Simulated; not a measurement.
Input:

Input:
```yaml
crystal:
  periodic: [false, false, false]
  atoms:
    - {symbol: C, position_ang: [-1.11056998, 0.02553653, -0.04779558]}
    - {symbol: Si, position_ang: [0.64940984, -0.11713465, 0.02966460]}
    - {symbol: H, position_ang: [-1.69010245, 0.94834355, -0.08800704]}
    - {symbol: H, position_ang: [-1.74251990, -0.86510146, -0.05979506]}
    - {symbol: H, position_ang: [1.00430453, 1.40342380, 0.01927110]}
basis:
  gaussian:
    orbitals: def2-TZVPD
hamiltonian:
  xc: {name: HSE06}
total_charge: -1
output: {forces: true}
```

Which total energy does the run end on?

-329.19677 Eh (HSE06/def2-TZVPD). The basis has 107 functions.

It need not be the lowest isomer of its formula. Whether it binds its extra electron was not tested at this geometry.
